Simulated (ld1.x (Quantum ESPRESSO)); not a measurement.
**lanthanum (La): ultrasoft pseudisation with PBE, scalar-relativistic reference atom.**

ld1.x (Quantum ESPRESSO) 7.5 was run on this input:

```
&input
   title='La', zed=57., rel=1, dft='PBE', iswitch=3,
   config='[Xe] 4f0 5d1 6s1.5 6p0.5',
   nld=4, rlderiv=2.95, eminld=-10.0, emaxld=5.0, deld=0.04
 /
 &inputp
   pseudotype=3, tm=.true., lloc=-1, rcloc=1.40,
   nlcc=.true., rcore=1.65,
   file_pseudopw='La.UPF', file_wfcaegen='ae.wfc', file_wfcncgen='nc.wfc', file_beta='beta', file_chi='chi', file_wfcusgen='us.wfc'
 /
8
5S  1  0   2.00   0.00  2.40  2.55  0.0
6S  2  0   1.50   0.00  2.40  2.55  0.0
5P  2  1   6.00   0.00  2.35  2.70  0.0
6P  3  1   0.50   0.00  2.35  2.70  0.0
4D  3  2  10.00   0.00  1.25  1.60  0.0
5D  4  2   1.00   0.00  1.25  1.60  0.0
4F  4  3   0.00   0.00  1.55  1.95  0.0
4F  4  3   0.00   1.70  1.55  1.95  0.0
 &test
   configts(1)='4d10 4f0 5s2 5p6 5d1 6s1.5 6p0.5'
 /
```

Command:

```bash
ld1.x < La.in > La.out
```

The program printed (shortened: banner, matrices, multipoles, cross overlaps and the repeated all-electron block are left out):

```
[... start of the log left out ...]
      Wfc   5D  rcut= 1.261  Using Troullier-Martins method
      Wfc-us  5D rcutus= 1.619  Estimated cut-off energy=    40.06 Ry

      Wfc   4F  rcut= 1.540  Using Troullier-Martins method
      Wfc-us  4F rcutus= 1.929  Estimated cut-off energy=    42.83 Ry

      Wfc   4F  rcut= 1.540  Using Troullier-Martins method
      Wfc-us  4F rcutus= 1.929  Estimated cut-off energy=    37.32 Ry

       Warning: n=3, l=2 expected 0 nodes, found 1
       Setting wfc to zero for this iteration
       (This warning will only be printed once per wavefunction)

       Warning: n=4, l=2 expected 1 nodes, found 0
       Setting wfc to zero for this iteration
       (This warning will only be printed once per wavefunction)

       Zero norm: self consistency problem; state:  5 (l=  2, j=0.0)

     ------------------- End of pseudopotential generation -------------------

     Computing logarithmic derivative in   2.93210
       Zero norm: self consistency problem; state:  1 (l=  2, j=0.0)

       Warning: n=3, l=1 expected 1 nodes, found 0
       Setting wfc to zero for this iteration
       (This warning will only be printed once per wavefunction)

       Zero norm: self consistency problem; state:  7 (l=  1, j=0.0)

 %%%%%%%%%%%%%%%%%%%%%%%%%%%%%%%%%%%%%%%%%%%%%%%%%%%%%%%%%%%%%%%%%%%%%%%%%%%%%%
     Error in routine chargeps (1):
     negative rho
 %%%%%%%%%%%%%%%%%%%%%%%%%%%%%%%%%%%%%%%%%%%%%%%%%%%%%%%%%%%%%%%%%%%%%%%%%%%%%%

     stopping ...
```

The run stopped because the pseudo-density turned negative during the self-consistent test, most likely because a state had been found with a wrong node count and its wave set to zero before.

The run took about 0.6 s on one core of a shared server CPU.
